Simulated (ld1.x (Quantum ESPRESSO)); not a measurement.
**Which change was made? (Fr, RRKJ)**

```
Element                 : Fr
Generator               : ld1.x (Quantum ESPRESSO) 7.5
Type                    : norm-conserving RRKJ (Kleinman–Bylander form)
Functional              : LDA (PZ)
Relativity              : scalar-relativistic
Frozen core             : [Xe] 4f14 5d10
Valence charge          : 9
Reference configuration : 6s2 6p6 6d0 7s0 7p0 (charge +1)
Partial waves           : 6s (bound): rc 2.80 bohr; 6p (bound): rc 3.25 bohr; 6d (bound, empty): rc 3.60 bohr
Local potential         : the d channel
Core correction         : none
rho0                    : 0.001
```

Cutoffs, loose and tight: the cutoffs (Ry, on a coarse ladder) from which the occupation-weighted sum of valence levels, in a spherical-Bessel basis at the reference potential, stays within 10 and 1 mRy of its value at 400 Ry. They do not see the model core or the augmentation charge, which bear on the density cutoff. Test errors are all-electron minus pseudo excitation energies from the reference, over the configurations 6s2 6p6 6d0 7s1 7p0; 6s2 6p6 6d0 7s0.5 7p0; 6s2 6p6 6d0 7s0 7p1; 6s2 6p5 6d0 7s1 7p0; 6s2 6p6 6d0.5 7s0.5 7p0; 6s1 6p6 6d0 7s1 7p0; 6s2 6p6 6d1 7s0 7p0 (two spin-polarised tests are not counted in the largest error); variants that change the core or the reference have their own tests.

The base gives: outcome: generated; cutoff, loose: 18 Ry; cutoff, tight: 21 Ry; bound ghosts: none; largest test error (meV): +596.

Q: After one change the result is: outcome: generated; cutoff, loose: 10 Ry; cutoff, tight: 12 Ry; bound ghosts: none; largest test error (meV): no test is counted, since the test run did not reproduce the reference configuration. Which change was it?
A. all radii scaled by about 1.24 (s 3.48, p 4.04, d 4.46 bohr)
B. all radii scaled by about 0.76 (s 2.14, p 2.48, d 2.74 bohr)
C. all radii scaled by about 0.88 (s 2.46, p 2.86, d 3.18 bohr)
D. all radii scaled by about 1.40 (s 3.92, p 4.54, d 5.04 bohr)

A: D. The others give: all radii scaled by about 0.88 (s 2.46, p 2.86, d 3.18 bohr) → outcome: generated; cutoff, loose: 18 Ry; cutoff, tight: 21 Ry; bound ghosts: none; largest test error (meV): +400 | all radii scaled by about 0.76 (s 2.14, p 2.48, d 2.74 bohr) → outcome: generated; cutoff, loose: 30 Ry; cutoff, tight: 40 Ry; bound ghosts: none; largest test error (meV): +491 | all radii scaled by about 1.24 (s 3.48, p 4.04, d 4.46 bohr) → outcome: generated; cutoff, loose: 12 Ry; cutoff, tight: 15 Ry; bound ghosts: none; largest test error (meV): no test is counted, since the test run did not reproduce the reference configuration.

Timing: 5 timed runs behind this took 3 to 9.4 s of wall time each (median 3.3 s), on one thread (processor not recorded).
